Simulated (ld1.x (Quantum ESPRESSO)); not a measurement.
**Logarithmic derivatives: Pu, TM**

Pu, norm-conserving Troullier–Martins (Kleinman–Bylander form), made with ld1.x (Quantum ESPRESSO) 7.5 (LDA (PZ), scalar-relativistic). Core [Xe] 4f14 5d10, reference 5f6 6s2 6p6 6d0 7s0.5 7p0 (charge +1.5). Waves: 6s (bound): rc 1.65 bohr; 6p (bound): rc 1.85 bohr; 6d (bound, empty): rc 4.20 bohr; 5f (bound): rc 1.40 bohr. Local part: all-electron potential smoothed inside 1.85 bohr (lloc = -1). Core correction: Bessel-smoothed model core, default radius (core density twice the valence density).

Occupied shells without a wave of their own: 7s. They enter only through the test configuration that unscreens the potential, and ld1.x also counts them in the model core charge.

The phase is arctan(r·u′/u) with u = r·R(r), unwrapped; energies in Ry, scanned from -6 to 5 Ry. A pole is an energy at which the radial function vanishes at the test radius. The pseudo phase is shifted by a multiple of π to meet the all-electron one at the reference energy, and phase errors are pseudo minus all-electron; the curves can meet again beyond the range given. Levels narrower than the energy grid can be missing from the lists of poles.

For each channel, where are the poles, and over which energies does the pseudopotential scatter like the atom?

```csv
channel,radius (bohr),reference energy (Ry),"poles, all-electron","poles, pseudo",unbroken range about the reference energy with phases within 0.05 rad,phase error 1 Ry above the reference energy (rad)
s,4.54,-4.34,"-0.52, 2.35","-0.61, 0.58, 2.61",below -1.2,-0.000
p,4.54,-2.37,"-2.36, 0.24, 3.43","-2.36, 0.21, 2.94",below -0.6,-0.000
d,4.54,-0.75,"-0.61, 1.55","-0.60, 1.55, 4.42",below 2.7,+0.021
f,4.54,-0.87,"-0.86, 0.92, 3.57","-0.86, 0.93, 3.66",below 1.9,+0.013
```

The potential misses its own reference levels by up to 0.4 eV. ld1.x takes every shell without a wave as core, so the model core holds the 7s electrons as well and exchange and correlation see them twice. This cancels in the reference configuration, but the file is broken for other ones, and its errors say nothing about a proper core correction.

Phases in the s channel:

```json
{"E (Ry)": "-6.00", "all-electron": "1.473", "pseudo": "1.473"}
{"E (Ry)": "-5.74", "all-electron": "1.470", "pseudo": "1.470"}
{"E (Ry)": "-5.48", "all-electron": "1.468", "pseudo": "1.468"}
{"E (Ry)": "-5.22", "all-electron": "1.464", "pseudo": "1.464"}
{"E (Ry)": "-4.96", "all-electron": "1.461", "pseudo": "1.461"}
{"E (Ry)": "-4.70", "all-electron": "1.457", "pseudo": "1.457"}
{"E (Ry)": "-4.44", "all-electron": "1.452", "pseudo": "1.452"}
{"E (Ry)": "-4.18", "all-electron": "1.449", "pseudo": "1.449"}
{"E (Ry)": "-3.92", "all-electron": "1.443", "pseudo": "1.443"}
{"E (Ry)": "-3.66", "all-electron": "1.437", "pseudo": "1.437"}
{"E (Ry)": "-3.40", "all-electron": "1.430", "pseudo": "1.430"}
{"E (Ry)": "-3.14", "all-electron": "1.421", "pseudo": "1.421"}
{"E (Ry)": "-2.88", "all-electron": "1.411", "pseudo": "1.411"}
{"E (Ry)": "-2.62", "all-electron": "1.398", "pseudo": "1.398"}
{"E (Ry)": "-2.36", "all-electron": "1.382", "pseudo": "1.382"}
{"E (Ry)": "-2.10", "all-electron": "1.359", "pseudo": "1.359"}
{"E (Ry)": "-1.84", "all-electron": "1.325", "pseudo": "1.324"}
{"E (Ry)": "-1.58", "all-electron": "1.265", "pseudo": "1.263"}
{"E (Ry)": "-1.32", "all-electron": "1.122", "pseudo": "1.112"}
{"E (Ry)": "-1.06", "all-electron": "0.339", "pseudo": "0.139"}
{"E (Ry)": "-0.80", "all-electron": "-1.307", "pseudo": "-1.389"}
{"E (Ry)": "-0.54", "all-electron": "-1.562", "pseudo": "-1.611"}
{"E (Ry)": "-0.28", "all-electron": "-1.666", "pseudo": "-1.728"}
{"E (Ry)": "-0.02", "all-electron": "-1.752", "pseudo": "-1.897"}
{"E (Ry)": "0.24", "all-electron": "-1.868", "pseudo": "-3.151"}
{"E (Ry)": "0.50", "all-electron": "-2.131", "pseudo": "-4.626"}
{"E (Ry)": "0.76", "all-electron": "-3.171", "pseudo": "-4.862"}
{"E (Ry)": "1.02", "all-electron": "-4.219", "pseudo": "-5.272"}
{"E (Ry)": "1.28", "all-electron": "-4.479", "pseudo": "-7.094"}
{"E (Ry)": "1.54", "all-electron": "-4.582", "pseudo": "-7.594"}
{"E (Ry)": "1.80", "all-electron": "-4.639", "pseudo": "-7.720"}
{"E (Ry)": "2.06", "all-electron": "-4.678", "pseudo": "-7.781"}
{"E (Ry)": "2.32", "all-electron": "-4.709", "pseudo": "-7.821"}
{"E (Ry)": "2.58", "all-electron": "-4.736", "pseudo": "-7.851"}
{"E (Ry)": "2.84", "all-electron": "-4.762", "pseudo": "-7.878"}
{"E (Ry)": "3.10", "all-electron": "-4.791", "pseudo": "-7.904"}
{"E (Ry)": "3.36", "all-electron": "-4.828", "pseudo": "-7.933"}
{"E (Ry)": "3.62", "all-electron": "-4.883", "pseudo": "-7.970"}
{"E (Ry)": "3.88", "all-electron": "-4.987", "pseudo": "-8.027"}
{"E (Ry)": "4.14", "all-electron": "-5.289", "pseudo": "-8.137"}
{"E (Ry)": "4.40", "all-electron": "-6.688", "pseudo": "-8.480"}
{"E (Ry)": "4.66", "all-electron": "-7.472", "pseudo": "-9.987"}
{"E (Ry)": "4.92", "all-electron": "-7.648", "pseudo": "-10.646"}
```

Timing: the run behind this took 4 s of wall time on one thread (processor not recorded).
